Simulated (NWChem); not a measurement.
```
           SMILES         formula       geometry optimised at
-  --------------  --------------  --------------------------
A       ClC1=CCC1          C4H5Cl               PBE0/def2-SVP
B     [SiH][SiH3]  Si2H4, singlet               PBE0/def2-SVP
C         C#CCCCl          C4H5Cl               PBE0/def2-SVP
D  C#C[Si](N)(F)F       C2H3F2NSi  B3LYP/6-31G* (spherical d)
```

Problem. Rank by dipole moment, lowest first, as NWChem gives it at M06-2X/def2-TZVP. Flexible species stand in one conformer each, which need not be the lowest.

Solution. B (0.27 D), A (1.68 D), C (2.02 D), D (2.83 D)
